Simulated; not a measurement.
Species: Es9+. Configuration: [Rn] 5f4.

Calculated with a radial shooting solver on a logarithmic mesh with Libxc functionals: scalar-relativistic Kohn-Sham, BLYP, spin-polarised, spherical densities, finite nucleus; open shells are filled with parallel spins first (spin-orbit coupling, left out, can overturn this in heavy ions); Fermi nuclear charge, rms radius 5.85 fm (estimated from 0.836 A^(1/3) + 0.57 fm).

Energy parts (eV):
part                       energy
total                  -919062.73
kinetic                1117064.72
electron-nucleus      -2345701.07
Hartree                 324130.57
exchange-correlation    -14556.94

Orbitals (lengths in bohr, moments of r in powers of bohr):
[
 {"orbital": "1s up", "occ.": "1", "eigenvalue (eV)": "-139155.9", "<r^2>": "0.0002114", "<1/r>": "140.8"},
 {"orbital": "1s down", "occ.": "1", "eigenvalue (eV)": "-139155.9", "<r^2>": "0.0002114", "<1/r>": "140.8"},
 {"orbital": "2s up", "occ.": "1", "eigenvalue (eV)": "-26910.64", "<r^2>": "0.003125", "<1/r>": "33.25"},
 {"orbital": "2s down", "occ.": "1", "eigenvalue (eV)": "-26910.61", "<r^2>": "0.003125", "<1/r>": "33.25"},
 {"orbital": "2p up", "occ.": "3", "eigenvalue (eV)": "-21765.70", "<r^2>": "0.002917", "<1/r>": "26.56"},
 {"orbital": "2p down", "occ.": "3", "eigenvalue (eV)": "-21765.67", "<r^2>": "0.002917", "<1/r>": "26.56"},
 {"orbital": "3s up", "occ.": "1", "eigenvalue (eV)": "-7072.026", "<r^2>": "0.02005", "<1/r>": "12.16"},
 {"orbital": "3s down", "occ.": "1", "eigenvalue (eV)": "-7071.257", "<r^2>": "0.02005", "<1/r>": "12.16"},
 {"orbital": "3p up", "occ.": "3", "eigenvalue (eV)": "-5667.549", "<r^2>": "0.02219", "<1/r>": "10.31"},
 {"orbital": "3p down", "occ.": "3", "eigenvalue (eV)": "-5666.732", "<r^2>": "0.02218", "<1/r>": "10.31"},
 {"orbital": "3d up", "occ.": "5", "eigenvalue (eV)": "-4582.307", "<r^2>": "0.01861", "<1/r>": "9.473"},
 {"orbital": "3d down", "occ.": "5", "eigenvalue (eV)": "-4581.660", "<r^2>": "0.01860", "<1/r>": "9.474"},
 {"orbital": "4s up", "occ.": "1", "eigenvalue (eV)": "-1993.623", "<r^2>": "0.09101", "<1/r>": "5.335"},
 {"orbital": "4s down", "occ.": "1", "eigenvalue (eV)": "-1993.139", "<r^2>": "0.09102", "<1/r>": "5.334"},
 {"orbital": "4p up", "occ.": "3", "eigenvalue (eV)": "-1535.853", "<r^2>": "0.1085", "<1/r>": "4.596"},
 {"orbital": "4p down", "occ.": "3", "eigenvalue (eV)": "-1535.448", "<r^2>": "0.1085", "<1/r>": "4.595"},
 {"orbital": "4d up", "occ.": "5", "eigenvalue (eV)": "-1122.558", "<r^2>": "0.1173", "<1/r>": "4.147"},
 {"orbital": "4d down", "occ.": "5", "eigenvalue (eV)": "-1122.098", "<r^2>": "0.1173", "<1/r>": "4.147"},
 {"orbital": "4f up", "occ.": "7", "eigenvalue (eV)": "-702.4615", "<r^2>": "0.1113", "<1/r>": "3.810"},
 {"orbital": "4f down", "occ.": "7", "eigenvalue (eV)": "-701.7268", "<r^2>": "0.1112", "<1/r>": "3.811"},
 {"orbital": "5s up", "occ.": "1", "eigenvalue (eV)": "-577.6624", "<r^2>": "0.3695", "<1/r>": "2.474"},
 {"orbital": "5s down", "occ.": "1", "eigenvalue (eV)": "-575.2978", "<r^2>": "0.3683", "<1/r>": "2.480"},
 {"orbital": "5p up", "occ.": "3", "eigenvalue (eV)": "-429.7995", "<r^2>": "0.4707", "<1/r>": "2.118"},
 {"orbital": "5p down", "occ.": "3", "eigenvalue (eV)": "-426.8539", "<r^2>": "0.4692", "<1/r>": "2.124"},
 {"orbital": "5d up", "occ.": "5", "eigenvalue (eV)": "-286.2683", "<r^2>": "0.6139", "<1/r>": "1.806"},
 {"orbital": "5d down", "occ.": "5", "eigenvalue (eV)": "-282.9769", "<r^2>": "0.6132", "<1/r>": "1.809"},
 {"orbital": "5f up", "occ.": "4", "eigenvalue (eV)": "-149.8940", "<r^2>": "0.9695", "<1/r>": "1.404"},
 {"orbital": "5f down", "occ.": "0", "eigenvalue (eV)": "-146.6839", "<r^2>": "0.9815", "<1/r>": "1.399"},
 {"orbital": "6s up", "occ.": "1", "eigenvalue (eV)": "-194.0072", "<r^2>": "1.485", "<1/r>": "1.164"},
 {"orbital": "6s down", "occ.": "1", "eigenvalue (eV)": "-191.5612", "<r^2>": "1.501", "<1/r>": "1.155"},
 {"orbital": "6p up", "occ.": "3", "eigenvalue (eV)": "-150.0276", "<r^2>": "2.014", "<1/r>": "0.9777"},
 {"orbital": "6p down", "occ.": "3", "eigenvalue (eV)": "-148.2840", "<r^2>": "2.042", "<1/r>": "0.9684"},
 {"orbital": "6d up", "occ.": "0", "eigenvalue (eV)": "-106.5595", "<r^2>": "3.014", "<1/r>": "0.7884"},
 {"orbital": "6d down", "occ.": "0", "eigenvalue (eV)": "-105.5307", "<r^2>": "3.062", "<1/r>": "0.7801"},
 {"orbital": "7s up", "occ.": "0", "eigenvalue (eV)": "-92.5541", "<r^2>": "5.170", "<1/r>": "0.6079"},
 {"orbital": "7s down", "occ.": "0", "eigenvalue (eV)": "-91.9704", "<r^2>": "5.223", "<1/r>": "0.6049"}
]

The highest occupied level is 6p down at -148.28 eV. For comparison, the ionisation energy in NIST's Atomic Spectra Database is 157 eV (theoretical). In exact Kohn-Sham theory the highest level is minus the ionisation energy, but local and semilocal functionals leave it too shallow, through self-interaction and a potential that decays too fast; potentials with the right tail come closer. Spin moment in Bohr magnetons: 4. The spin density at the nucleus is -18.62 e/bohr^3 (1s 0.07, 2s -3.79, 3s -26.02, 4s 23.99, 5s -85.52, 6s 72.65). The electron density at the nucleus is 1.256e+07 e/bohr^3 (large components only). The density falls to 0.001 e/bohr^3 at r = 2.74 bohr. Summed over all electrons, <r^2> = 32.67 bohr^2, which gives a Langevin (diamagnetic) susceptibility term of -25.9 x 10^-6 cm^3/mol.

Run time: the run behind this took 0.43 s of wall time on one thread (processor not recorded).
